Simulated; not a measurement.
**Counterpoise correction, worked out**

The pair of Li⁺ (SMILES [Li+], atom 1) and C$_{2}$H$_{4}$O$_{2}$ (SMILES COC=O, atoms 2–9), both closed shells, in one local arrangement (a lower one may exist), relaxed at PBE0-D4/def2-TZVP:

```
9
angstrom
Li -0.6614 0.4353 -2.9692
C 1.0073 -0.2939 0.7963
O -0.3987 -0.0113 0.9646
C -1.1105 0.2440 -0.0721
O -0.6965 0.2717 -1.2262
H 1.5031 0.5676 0.3512
H 1.3809 -0.4777 1.7984
H 1.1313 -1.1761 0.1700
H -2.1556 0.4405 0.1871
```

Program: an electronic-structure code. Basis: def2-TZVPPD. Cores are frozen in the correlated methods. The outer core shell of Li, Na, Mg and K is correlated.

CCSD(T) total energies in eV:

| system | geometry | basis functions | energy |
| --- | --- | --- | --- |
| pair | pair | all | -6423.90728 |
| Li⁺ | as in the pair | all (partner as ghosts) | -197.85109 |
| C$_{2}$H$_{4}$O$_{2}$ | as in the pair | all (partner as ghosts) | -6224.21666 |
| Li⁺ | as in the pair | its own | -197.84251 |
| C$_{2}$H$_{4}$O$_{2}$ | as in the pair | its own | -6224.20797 |
| Li⁺ | free (PBE0-D4 minimum) | its own | -197.84251 |
| C$_{2}$H$_{4}$O$_{2}$ | free (PBE0-D4 minimum) | its own | -6224.29591 |

Task: Work out the interaction energy with and without the counterpoise correction, the superposition error, and the binding energy from the relaxed fragments.

Result: Without correction: -6423.90728 − (-197.84251) − (-6224.20797) = -1.85680 eV.
With correction (each fragment in the whole basis): -6423.90728 − (-197.85109) − (-6224.21666) = -1.83953 eV = -42.42 kcal/mol.
The superposition error is the difference, 0.01727 eV, 1 % of the uncorrected value: each fragment borrows its partner's functions.
Deformation from the free shapes: 0.00000 eV for Li⁺ and 0.08794 eV for C$_{2}$H$_{4}$O$_{2}$.
Binding energy from relaxed fragments: -1.83953 + 0.00000 + 0.08794 = -1.75159 eV = -40.39 kcal/mol (electronic, without zero-point energy; negative means bound). For comparison, the corrected interaction energy by CCSD(T) at an estimated basis limit (MP2 extrapolated from triple and quadruple zeta, plus CCSD(T) − MP2 in triple zeta) is -1.885 eV; triple zeta with the correction binds less.

The T1 diagnostic stays at or below 0.017.

For scale, one of the runs: CCSD(T)/def2-TZVPPD, 244 basis functions, launched by `dft run in.yaml --threads 4 --pin off --events-out ev --progress --plain --max-ram 9574MiB`. Hardware: 4 CPU threads of an Intel Xeon 6975P-C, shared host. Wall time 33 s; peak host memory 5.7 GiB.
